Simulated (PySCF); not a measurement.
PySCF input:

```python
from pyscf import gto, scf, dft

mol = gto.M(
    atom='''
    S    -0.00000000   -0.00000000   -0.95276010
    S     0.00000000    0.00000000    0.95276010
    ''',
    basis='def2-tzvpd',
    charge=0,
    spin=2,
    symmetry='D2h',
    verbose=4,
)

mf = dft.UKS(mol, xc='m062x').density_fit(auxbasis='def2-universal-jkfit')
mf.grids.level = 4
mf.conv_tol = 1e-9
mf.max_cycle = 100
mf.max_memory = 1500
mf.kernel()
if not mf.converged:
    mf = mf.newton()
    mf.kernel(mf.make_rdm1())
mf.analyze()
```

Question: Predict the final energy.

Answer: -796.35633 Eh (M06-2X/def2-TZVPD).

This state (charge 0, triplet) is run at the relaxed geometry of the neutral singlet (B3LYP-D3(BJ)/def2-TZVP). As in O2, the triplet is the ground state of S2, and the singlet is an excited state.
